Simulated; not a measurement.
Ligand exchange: C2H4AlCl + C3H6ClGa → C2H5Al + C3H5Cl2Ga

Gas-phase species: C2H4AlCl `C=[CH][AlH][Cl]`, singlet; C3H6ClGa `C=C[CH2][GaH][Cl]`, singlet; C2H5Al `C=[CH][AlH2]`, singlet; C3H5Cl2Ga `C=C[CH2][Ga]([Cl])[Cl]`, singlet. The partners trade Cl for H: Al–Cl and Ga–H bonds give way to Al–H and Ga–Cl.

Shapes, held fixed at every level: PBE0-D4/def2-TZVP. Flexible molecules stand in one conformer, not always the lowest. Programs: an electronic-structure code. Electronic energies: no zero-point or thermal term.

| level | kind | ΔE (kJ/mol) |
| --- | --- | --- |
| HF/def2-SVP | Hartree–Fock | +49.3 |
| SPW92/def2-TZVPP | LDA | +62.2 |
| r2SCAN-D4/def2-TZVPP | meta-GGA | +62.6 |
| PBE0-D4/def2-TZVPP | global hybrid | +58.0 |
| wB97M-V/def2-TZVPP | range-separated hybrid | +57.7 |
| wB97X-V/def2-TZVPP | range-separated hybrid | +55.3 |
| CCSD(T)/def2-SVP | coupled cluster or CI | +47.0 |
| MP2/def2-TZVPP | perturbation theory | +57.3 |

MP2/def2-TZVPP gives ΔE = +57.3 kJ/mol; the levels span +47.0 to +62.6. The median of the levels is +57.5. No measured value is set beside it here. Relativity is left out for Ga. Outer-core shells of Ga are correlated, in sets that cover them unevenly.

Time and hardware: 31 timed runs behind this (inputs of 8 to 11 atoms) took 1.5 s to 5.1 min of wall time each (median 10 s), on 2 to 4 threads of Arm Neoverse V1 or Arm Neoverse V2 (where recorded), plus one NVIDIA H100 GPU for one of the runs. Some hosts and some GPUs were shared, so the times are rough. The program was a development build.
